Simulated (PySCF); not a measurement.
## [Dy(ox)]+ at several levels of theory

Computed with PySCF 2.14.0 (density fitting, no spin-orbit coupling) at the geometry relaxed with PBE0:

```xyz
7
[Dy(ox)]+ (singlet in the valence; each metal's 4f electrons, 9 of them, lie in its core potential, out of spins and levels)
Dy    0.0000    0.0000   -0.7259
O     1.2495    0.0000    0.8249
O    -1.2495    0.0000    0.8249
C     0.7850    0.0000    2.1188
C    -0.7850    0.0000    2.1188
O     1.4509    0.0000    3.0880
O    -1.4509    0.0000    3.0880
```

```csv
level,basis,state,HOMO (eV),gap (eV),charge on Dy1 (e),population of f-type functions on Dy1 (polarisation alone where 4f lies in the core),dipole about the centre of mass (D),largest force component (eV/Å)
PBE0,"Dy lcecp-1-SVP with ECP55, O def2-SVP, C def2-SVP",singlet,-12.13,4.02,1.52,0.07,11.18,0.00
TPSS,the same,singlet,-10.72,2.17,1.44,0.06,10.32,1.06
HF,the same,singlet,-15.87,9.89,1.88,0.07,13.77,1.84
```

In the lcecp rows the 4f levels are missing from HOMO and gap, and the state counts the valence alone.

Charges are Mulliken's, which hang on the basis. The relaxation used the grid (50, 194), these runs (75, 302) or, all-electron (x2c bases, spin-free X2C Hamiltonian), (99, 590).

Q: What does PBE0 with Dy lcecp-1-TZVP with ECP55, O def2-TZVP, C def2-TZVP give here?

A: state singlet, HOMO (eV) -12.10, gap (eV) 4.02, charge on Dy1 (e) 1.72, population of f-type functions on Dy1 (polarisation alone where 4f lies in the core) 0.07, dipole about the centre of mass (D) 11.55, largest force component (eV/Å) 0.43. Time: 23 s on 2 threads of Intel(R) Xeon(R) Platinum 8488C (Sapphire Rapids) (shared host), from free ions and atoms.

In the first row's basis the gap widens with exact exchange: 2.2 eV for TPSS (none); 4.0 eV for PBE0 (a fixed share); 9.9 eV for Hartree–Fock (rising or full at long range).

An lcecp potential fixes the number of 4f electrons, so in runs with it no electron can move into or out of that shell.
